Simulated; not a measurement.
Q: Charge is removed step by step from the 3d up level of the vanadium ion V3+, starting from [Ar] 3d(up 2, down 0). Level of theory: non-relativistic Kohn-Sham, PBE, spin-polarised, spherical densities, point nucleus (a radial shooting solver on a logarithmic mesh with Libxc functionals). At the starting occupation the eigenvalue is -38.072 eV. Estimate the energy to remove one whole electron from this level, the eigenvalue at the end, and how far E(n) bends from a straight line.

A: Delta-SCF 46.867 eV; final eigenvalue -56.017 eV; the deviation from the straight line is -2.244 eV at 0.5 electron removed, the largest on the grid computed. Slater's transition state (half an electron removed) gives 46.779 eV. Integrating minus the eigenvalue over the occupation (Janak's theorem) gives 46.867 eV. The mean slope of the eigenvalue, de/dn, is 17.9 eV per electron. Ionisation energy of V3+ in the NIST Atomic Spectra Database: 46.709 eV (measured).

Run times: 9 timed runs behind this needed 0.09 to 0.11 s of wall time each (median 0.1 s), on one thread (processor not recorded).
